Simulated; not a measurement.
Rn70+, configuration [Ne] 3s2 3p4. All-electron calculation, scalar-relativistic Kohn-Sham, PBE, spin-polarised, spherical densities, finite nucleus; open shells are filled with parallel spins first (spin-orbit coupling, left out, can overturn this in heavy ions); Fermi nuclear charge, rms radius 5.6915 fm. Program: a radial shooting solver on a logarithmic mesh with Libxc functionals.

Normalised radial functions P(r) = r R(r), r in bohr:

r	3p up
0.0009966	0.0177
0.001237	0.0252
0.001535	0.0357
0.00189	0.0500
0.002346	0.0708
0.002911	0.1000
0.003613	0.1407
0.004485	0.1971
0.005521	0.2710
0.006853	0.3738
0.008505	0.5092
0.01056	0.6823
0.0131	0.8946
0.01613	1.1299
0.02002	1.3870
0.02484	1.6167
0.03083	1.7524
0.03796	1.7094
0.04712	1.3891
0.05848	0.7222
0.07258	-0.2666
0.09007	-1.4060
0.1109	-2.3518
0.1376	-2.8366
0.1708	-2.6330
0.212	-1.8907
0.2631	-1.0223
0.324	-0.4135
0.4021	-0.1091
0.499	-0.0177

3p up: eigenvalue -8717.8 eV, 1 radial node at r = 0.0688 bohr, <r> = 0.152 bohr, 90 % of the charge inside 0.226 bohr.

Time and hardware: the run behind this took 0.17 s of wall time on one thread (processor not recorded).
